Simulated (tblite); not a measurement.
Start geometry of `CN[SiH2]S[C@@H](C)CS` from a force field or distance geometry (Å):
```
atom  x, y, z in Å
C1    -3.9476    0.5754    0.9583
N2    -2.5979    0.9445    0.6063
Si3   -1.2872   -0.1479    0.5129
S4     0.2998    0.9972   -0.3422
C5     1.7205   -0.1765   -0.3365
C6     1.7086   -0.9530   -1.6641
C7     3.0532    0.5861   -0.1970
S8     3.2636    1.3401    1.4591
H9    -4.3959   -0.0822    0.2050
H10   -4.5762    1.4803    1.0263
H11   -4.0104    0.0791    1.9324
H12   -2.6004    1.4997   -0.2294
H13   -0.9482   -0.6444    1.8632
H14   -1.6641   -1.2308   -0.4239
H15    1.6197   -0.8798    0.4850
H16    0.7898   -1.5306   -1.7731
H17    1.8231   -0.2849   -2.5234
H18    2.5452   -1.6696   -1.6878
H19    3.8906   -0.1054   -0.3240
H20    3.1585    1.3689   -0.9460
H21    2.1462    2.0996    1.3985
```

**Question.** What comes out of this run: GFN2-xTB geometry optimisation, gas phase in tblite?

**Answer.** 
```
atom  x, y, z in Å
C1    -3.8876    0.5496    0.9428
N2    -2.5888    0.9387    0.4591
Si3   -1.2480   -0.1074    0.4812
S4     0.2842    1.0365   -0.4859
C5     1.6629   -0.1814   -0.3960
C6     1.7131   -0.9919   -1.6812
C7     2.9681    0.5626   -0.1645
S8     3.0752    1.2855    1.5040
H9    -4.5096    0.1114    0.1555
H10   -4.4116    1.4114    1.3589
H11   -3.7599   -0.1923    1.7270
H12   -2.6283    1.6901   -0.2124
H13   -0.8399   -0.3654    1.8608
H14   -1.3753   -1.3775   -0.2464
H15    1.4586   -0.8317    0.4573
H16    0.7616   -1.4906   -1.8502
H17    1.9137   -0.3359   -2.5254
H18    2.4972   -1.7452   -1.6244
H19    3.8124   -0.1244   -0.2327
H20    3.0905    1.3630   -0.8944
H21    2.0028    2.0607    1.3666
```

The energy falls by 4.8 kcal/mol over 85 L-BFGS steps, the largest force on an atom goes from 0.93 to 0.009 eV/Å, and the atoms move by 0.202 Å rms after alignment. Among the bonds, C5–C7 and S8–H21 change most and about equally (-0.022 Å). Bonds longer at the end by more than 0.005 Å: 3 of 20; shorter: 11. Among the angles that change most is Si3–N2–H12, from 108.1° to 119.9°. Among the dihedrals that turn most is H11–C1–N2–Si3, from 57° to 29°. Rotational constants go from 2122, 514.1, 446.4 to 2048, 543.0, 469.1 MHz. The orientation of the end geometry is arbitrary; only internal coordinates are fixed.

On one thread, Arm Neoverse N1 (aarch64), no GPU, shared host with 64 logical CPUs at a one-minute load of 56, this took 1.4 s.

Its GFN2-xTB frequencies are all real (lowest 25 cm⁻¹). The numbers are those of one conformer.

The numbers are calculated, not measured.
